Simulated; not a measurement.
The inner images of a band of CH3AlF2 + H2 (9 atoms, charge 0, multiplicity 1) are given out of order.

All numbers below come from RKS r2SCAN/def2-SVP.

Image 0:

```xyz
9
Properties=species:S:1:pos:R:3
Al 0.017 -0.071 0.416
C 0.030 0.338 2.299
H -0.909 0.037 2.792
H 0.866 -0.159 2.819
H 0.150 1.421 2.470
F 1.432 -0.228 -0.447
F -1.384 -0.021 -0.487
H -0.660 -2.168 0.345
H 0.029 -2.292 0.648
```

Image 6:

```xyz
9
Properties=species:S:1:pos:R:3
Al -0.105 -0.601 -0.164
C -0.002 -0.172 2.380
H -0.928 0.397 2.518
H 0.538 -0.288 3.328
H 0.679 0.372 1.702
F 1.213 0.360 -0.520
F -1.593 0.144 -0.165
H 0.012 -2.160 -0.262
H -0.242 -1.195 2.038
```

Problem. Put them in order from the first end to the last, with their energies above the first end.
A.
```xyz
9
Properties=species:S:1:pos:R:3
Al -0.030 -0.041 0.363
C 0.006 0.292 2.260
H -0.997 0.210 2.709
H 0.670 -0.418 2.782
H 0.392 1.300 2.483
F 1.366 -0.072 -0.544
F -1.443 -0.058 -0.521
H -0.401 -2.225 0.342
H 0.007 -2.133 0.981
```
B.
```xyz
9
Properties=species:S:1:pos:R:3
Al -0.058 -0.121 0.287
C -0.022 0.129 2.201
H -1.034 0.157 2.636
H 0.600 -0.541 2.822
H 0.427 1.128 2.288
F 1.349 -0.026 -0.596
F -1.482 0.081 -0.550
H -0.120 -2.179 0.550
H -0.089 -1.773 1.217
```
C.
```xyz
9
Properties=species:S:1:pos:R:3
Al -0.087 -0.537 -0.050
C -0.027 -0.142 2.291
H -1.035 0.062 2.669
H 0.646 -0.495 3.077
H 0.420 0.787 1.892
F 1.340 0.153 -0.553
F -1.523 0.205 -0.439
H -0.098 -2.084 0.298
H -0.063 -1.093 1.671
```
D.
```xyz
9
Properties=species:S:1:pos:R:3
Al -0.090 -0.617 -0.154
C -0.019 -0.143 2.369
H -1.011 0.182 2.701
H 0.650 -0.333 3.218
H 0.453 0.634 1.749
F 1.315 0.217 -0.483
F -1.516 0.227 -0.306
H -0.092 -2.183 -0.112
H -0.120 -1.129 1.875
```
E.
```xyz
9
Properties=species:S:1:pos:R:3
Al -0.069 -0.344 0.152
C -0.047 -0.069 2.196
H -1.053 0.081 2.615
H 0.599 -0.545 2.949
H 0.418 0.926 2.023
F 1.368 0.074 -0.566
F -1.511 0.135 -0.514
H -0.078 -2.029 0.571
H -0.055 -1.373 1.428
```

Solution. A (+0.8 kcal/mol), B (+7.5 kcal/mol), E (+30.1 kcal/mol), C (+3.2 kcal/mol), D (-5.6 kcal/mol).

The run took 2.1 min on 2 threads of Arm Neoverse V1 (shared host), peak memory 0.14 GiB.
